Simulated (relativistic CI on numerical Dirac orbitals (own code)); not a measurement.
Computed by Dirac-Coulomb-Breit CI, orbitals from a KLI potential per configuration, model QED, unscaled Slater integrals (own radial code, finite nucleus).

The strongest absorption lines from the ground level of an ion, among the configurations computed and to levels below about 13100 eV (vacuum wavelength in Å, gf): 1.2721 (0.057), 1.3126 (0.072), 1.7124 (0.14), 1.8272 (0.0004), 1.8683 (0.27), 3.0317 (0.00017), 7.0640 (0.93), 49.545 (0.045).

**Question.** Which ion is it?
A. Cf LXXXV
B. Cf LXXXIX
C. Db XCIV
D. Cf LXXXVII

**Answer.** D. Cf LXXXVII has 12 electrons and the ground level 3s² ¹S0; the strongest line goes to 3s3p ¹P°1. The pattern of lines fixes the number of electrons, and along that sequence the line energies rise steadily with the charge (about as its square where n changes within one kind of shell, about linearly where n is kept but much faster in heavy ions where fine structure, which grows about as Z⁴, sets the gap, and irregularly where shells cross), which fixes Z. Configurations outside the model, such as inner-shell arrays, can give stronger lines. At this charge energies of transitions that change n are usually good to better than 1 %, and those within a shell (Δn = 0) to a few per cent.

LS names give the leading component of a level, which can be under half, so a name can repeat, a term be missing and a line seem to break the LS rules.

Timing: the run behind this took 0.94 s on one thread (processor not recorded).
